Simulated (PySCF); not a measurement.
Calculated properties of `CC#[N]->[Au][C]#N` (Au(NCMe)(CN))

Species: Au(NCMe)(CN), C3H3AuN2 (singlet state).
Geometry (PBE0-D3(BJ)/def2-SVP, Å), atoms numbered from 1 in this order:
```xyz
9
C3H3AuN2 angstrom
Au     0.018    0.002   -2.194
N      0.019   -0.005   -0.169
C      0.005   -0.004    0.983
C     -0.011   -0.005    2.428
H     -0.925    0.487    2.791
H      0.866    0.537    2.810
H      0.014   -1.039    2.800
C      0.010    0.010   -4.143
N      0.003    0.016   -5.306
```

PBE0-D3(BJ)/def2-SVP geometry optimisation, gas phase, def2 core potentials past Kr (PySCF):

| Quantity | Value |
| --- | --- |
| Rotational constants A, B, C | 155.513, 0.749, 0.749 GHz |

CAM-B3LYP/def2-SVPD ground state, ΔSCF and vertical TDDFT (core frozen in the response) (PySCF):

| Item | Value |
| --- | --- |
| Dipole moment | 13.71 D |
| HOMO energy | -9.17 eV |
| LUMO energy | -0.29 eV |
| HOMO–LUMO gap | 8.88 eV |
| Lowest singlet excitation | 5.84 eV (212 nm, f = 0.093 summed over 2 states within 0.01 eV) |
| Strongest line among the 10 lowest singlet transitions | S8 at 6.70 eV (185 nm, f = 0.395) |
| Lowest triplet excitation (Tamm–Dancoff) | 5.33 eV |
| Static isotropic polarisability | 78.9 au |
| Vertical ionisation energy | 10.07 eV |

From KT2/pcSseg-1 (def2-TZVP on Au) ground state and GIAO shieldings (PySCF):

| Property | Result |
| --- | --- |
| 13C chemical shifts (computed TMS as zero) by class | 111.3 (C8), 103.0 (C3), 1.6 (C4) ppm |
| 1H chemical shifts (computed TMS as zero) by class | 2.19 (H5/H6/H7) ppm |

Monoisotopic mass (most abundant isotopes): 263.9962 u.

The polarisability is 11.69 Å³ as a volume (1 au = 0.148185 Å³). The largest Löwdin shares of the HOMO are 0.69 on Au1, 0.19 on C8 and 0.10 on N9. The principal polarisabilities are 54.2, 54.2 and 128.2 au; their mean is the isotropic value. The rotational constants are those of a nearly prolate symmetric top. The vertical singlet–triplet gap S1 − T1 is 0.51 eV (TDDFT singlet less Tamm–Dancoff triplet). No computed singlet falls in the visible range (750 to 380 nm, 1.65 to 3.26 eV); S1 lies 2.58 eV above its blue end.

Atoms past krypton carry effective core potentials; spin–orbit coupling is left out. Atoms bound to Au lack the heavy atom's spin–orbit term in their shielding, so their NMR values are less reliable.

Wall-clock times with 9 atoms in the input: KT2/pcSseg-1 Au:def2-TZVP NMR shielding, 16 s; PBE0-D3(BJ)/def2-SVP geometry optimisation, 24 s; TDDFT CAM-B3LYP/def2-SVPD, 2 min. They ran on one thread (processor not recorded). Each time covers all that its run computed.
